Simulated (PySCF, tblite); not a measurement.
Isomers of C9H16. Method: GFN2-xTB as coded in tblite; computed harmonic values from a numerical Hessian at the method's own geometry, unscaled. This tight-binding method is rough: wavenumbers can miss measured ones by several per cent, in bad cases by 10 to 20. One conformer each.

Electronic energies: PBE0/pcSseg-1 single points on the GFN2-xTB geometries (PySCF, gas phase).

| SMILES | electronic energy, lowest = 0 (kcal/mol) |
| --- | --- |
| CC[C@@H]1CCC12CCC2 | 39.8 |
| C1C[C@H]2CCC[C@@H](C1)C2 | 0.8 |
| C[C@@H]1CC[C@H]2CCC[C@H]21 | 0.0 |

How do GFN2-xTB zero-point energies change the relative energies?

| SMILES | ZPE (kcal/mol) | of it from modes above 1550 cm⁻¹ | electronic (kcal/mol) | with ZPE, lowest = 0 (kcal/mol) | lowest mode (cm⁻¹) | rings |
| --- | --- | --- | --- | --- | --- | --- |
| C[C@@H]1CC[C@H]2CCC[C@H]21 | 145.1 | 68.4 | 0.0 | 0.0 | 73 | 2 |
| C1C[C@H]2CCC[C@@H](C1)C2 | 146.5 | 67.9 | 0.8 | 2.2 | 173 | 2 |
| CC[C@@H]1CCC12CCC2 | 143.2 | 68.7 | 39.8 | 37.9 | 54 | 2 |

The zero-point energies span 3.3 kcal/mol, from `CC[C@@H]1CCC12CCC2` to `C1C[C@H]2CCC[C@@H](C1)C2`. The order is unchanged.

And how do the electronic energies of GFN2-xTB itself compare?

`C[C@@H]1CC[C@H]2CCC[C@H]21` 0.0; `C1C[C@H]2CCC[C@@H](C1)C2` 2.5; `CC[C@@H]1CCC12CCC2` 32.4 kcal/mol, lowest = 0. Against the energies above, taken from the same isomer `C[C@@H]1CC[C@H]2CCC[C@H]21`, the largest difference is 7.4 kcal/mol.

What do entropy and thermal enthalpy add at 298.15 K and 1 bar (rigid rotor, harmonic oscillator, one conformer each)?

```tsv
SMILES	point group	symmetry number	S (cal/(mol K))	H − H(0) (kcal/mol)	ZPE + H − H(0) − TS (kcal/mol)
C[C@@H]1CC[C@H]2CCC[C@H]21	C1	1	88.6	5.83	124.5
C1C[C@H]2CCC[C@@H](C1)C2	Cs	1	83.4	5.25	126.9
CC[C@@H]1CCC12CCC2	C1	1	95.9	6.57	121.2
```

Run times: 3 of the runs behind this (PBE0/pcSseg-1 NMR shielding; inputs of 25 atoms) took 51 to 90 s of wall time each, on one thread (processor not recorded).
